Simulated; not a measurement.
Results of a calculation; reference values are marked as such.
Neutral radon inside a hard spherical wall (all orbitals vanish at R), configuration held at [Rn] and not refilled when levels cross. Code: a radial shooting solver on a logarithmic mesh with Libxc functionals. Model: scalar-relativistic Kohn-Sham, LDA (Slater exchange, Perdew-Wang correlation), spin-polarised, spherical densities, finite nucleus; Fermi nuclear charge, rms radius 5.6915 fm. Eigenvalues in eV for spin up, with the zero of energy where the potential of the charges vanishes at infinity; a dash marks a level that is unbound or too diffuse for the functional's potential to be trusted. A positive occupied level is held by the wall or, in an anion where self-interaction has pushed it up, behind a barrier. The pressure on the wall is -dE/dV.

R (bohr),E (hartree),kinetic (hartree),e(5p),e(5d),e(6s),e(6p),"e(7s, empty)","e(6d, empty)",pressure (GPa)
free,-23535.1880,26959.916,-127.87,-46.406,-22.139,-7.893,-0.742,-,0
8,-23535.1868,26959.930,-127.80,-46.333,-22.075,-7.834,0.393,2.576,0.0693
5,-23535.0713,26960.698,-125.40,-43.999,-20.140,-5.798,9.366,8.270,16.7
3.5,-23533.9068,26966.407,-115.83,-34.909,-12.172,4.256,41.817,26.237,415
2.5,-23527.0852,26994.429,-91.820,-12.510,15.282,40.762,140.18,80.994,6210
2,-23510.7087,27055.513,-59.725,19.739,68.522,108.52,293.74,169.13,34200
1.5,-23444.2863,27272.338,20.010,111.06,253.80,326.03,720.78,419.03,273000

Time and hardware: 7 timed runs behind this took 0.25 to 0.3 s of wall time each (median 0.26 s), on one thread (processor not recorded).
